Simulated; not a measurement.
Reactions of CH5NSe, SMILES `NC[SeH]`.

Isolated molecules relaxed with PBE0-D4/def2-TZVP; ΔE leaves out vibrations. CCSD(T)/CBS is the MP2 limit (def2-TZVPP, def2-QZVPP) plus CCSD(T) − MP2 in def2-TZVPP, frozen cores. This one scheme is used for every species. For Ge, Se outer-core shells are correlated without core-valence functions, which leaves a few kJ/mol of doubt a bond. Scalar relativity is left out up to krypton. Each species was taken in one conformer, which may not be the lowest. Close contacts that the SMILES don't draw, and that count in the energies: Se···B 2.25 Å in `B[SiH](F)[SeH]`.

(1) Order these by ΔE at CCSD(T)/CBS, lowest first. (Best estimate.)
A. `NC[SeH]` + `CN[SiH3]` → `CN[SiH2]CN` + H₂Se
B. `NC[SeH]` + `CC[SiH3]` → `[SiH3]CC[SeH]` + CH₃NH₂
C. `NC[SeH]` + H₂ → H₂Se + CH₃NH₂
D. `NC[SeH]` + `B[SiH2]F` → `B[SiH](F)[SeH]` + CH₃NH₂
E. `NC[SeH]` + `O[SiH2]F` → `F[SiH2]OC[SeH]` + NH₃
F. `NC[SeH]` + `[Cl][GeH3]` → `[Cl][GeH2][SeH]` + CH₃NH₂
G. `NC[SeH]` + `FCO[SiH3]` → `FCO[SiH2][SeH]` + CH₃NH₂

Largest T1 diagnostic: 0.012, for `FCO[SiH3]`.

## Answers

(1) D (-129.7 kJ/mol), G (-118.7 kJ/mol), F (-100.2 kJ/mol), C (-63.0 kJ/mol), A (-36.3 kJ/mol), B (-2.8 kJ/mol), E (+7.2 kJ/mol).

Wall times of runs on species here: CCSD(T)/def2-TZVPP single point (17 runs), 0.1 s to 20 min each. They ran on 2 to 4 threads of various AMD EPYC, Arm Neoverse and Intel Xeon processors (where recorded), plus one NVIDIA H100 GPU for one of the runs. Some shared hosts and GPUs; development build.
